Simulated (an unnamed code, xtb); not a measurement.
## C2H12Al2N2: which of two conformers lies lower

We compare a, `C[CH2][AlH-]1[NH2+][AlH2-][NH2+]1`, a singlet, with b, `C[CH2][AlH-]1[NH2+][AlH2-][NH2+]1`, a singlet. Both are isolated molecules in the gas phase, relaxed with PBE0-D4/def2-SVP.

a (Å):

```xyz
18

C    -2.0087   -1.0030    0.4104
C    -0.5991   -1.0587   -0.1828
Al    0.8665   -0.9317    1.1298
Al    2.5790    1.3335    0.9685
N     2.5661   -0.4900    0.2285
N     0.9132    0.8827    1.9104
H    -2.1849   -1.8259    1.1230
H    -2.1878   -0.0653    0.9648
H    -2.8002   -1.0695   -0.3555
H    -0.4785   -1.9934   -0.7622
H    -0.4745   -0.2474   -0.9264
H     1.1343   -2.0079    2.2816
H     3.3580   -1.0680    0.5123
H     2.5312   -0.5330   -0.7907
H     2.2750    2.3858   -0.1929
H     3.7774    1.4985    2.0089
H     0.1137    1.4678    1.6639
H     0.9804    0.9047    2.9285
```

b (Å):

```xyz
18

C    -0.5203   -0.0637   -1.0406
C    -0.3037   -1.5737   -1.1633
Al    0.7096   -2.4024    0.3112
Al    1.6686   -0.6910    2.3755
N     0.0418   -1.7473    2.0520
N     2.3602   -1.3751    0.6667
H     0.4309    0.4935   -0.9881
H    -1.0816    0.2052   -0.1292
H    -1.0837    0.3603   -1.8893
H    -1.2800   -2.0863   -1.2527
H     0.2132   -1.8020   -2.1146
H     1.0230   -3.9663    0.4133
H    -0.8168   -1.1978    1.9976
H    -0.1313   -2.4812    2.7397
H     2.4945   -1.3120    3.5918
H     1.3407    0.8653    2.2433
H     2.5700   -0.6549   -0.0256
H     3.2014   -1.9472    0.7479
```

Problem. Estimate E(b) − E(a) at the level CCSD(T)/def2-SVP + ΔMP2/def2-TZVPP.

Solution. CCSD(T)/def2-SVP + ΔMP2/def2-TZVPP gives E(b) − E(a) = −1.24 kJ/mol, slightly favouring structure b, which is too small a margin to settle the true order.

How the difference moves with the method:

```tsv
level	geometry	E(b) − E(a) (kJ/mol)	departure from the last row (kJ/mol)	job, with rough time for the two
PBE0-D4/def2-SVP	PBE0-D4/def2-SVP	−2.15	−0.91	optimisation, 5 min
HF/def2-SVP	PBE0-D4/def2-SVP	+1.25	+2.49	part of the CCSD(T) run
MP2/def2-SVP	PBE0-D4/def2-SVP	−1.05	+0.19	part of the CCSD(T) run
CCSD(T)/def2-SVP	PBE0-D4/def2-SVP	−0.96	+0.28	single point
CCSD(T)/def2-SVP + ΔMP2/def2-TZVPP	PBE0-D4/def2-SVP	−1.24		single point, 2.7 min
```

The largest departure from CCSD(T)/def2-SVP + ΔMP2/def2-TZVPP is that of HF/def2-SVP, 2.49 kJ/mol. Levels run at GFN2-xTB geometries aren't shown. The last row adds to CCSD(T) the change of the MP2 difference between the two basis sets, here −0.28 kJ/mol.

With thermal terms from frequencies at re-optimised GFN2-xTB minima (ideal gas, soft modes damped towards free rotors, one conformer each, 298.15 K, 1 atm): on the last row, ΔE + ΔZPE = −0.10, ΔH = −1.12, ΔG = +2.20 kJ/mol.

The correlated steps freeze 14 core orbitals. Programs: unnamed code, xtb 6.7.1; the last row on 2 threads of Intel(R) Xeon(R) Platinum 8259CL CPU @ 2.50GHz (Skylake/Cascade Lake) on a shared host.
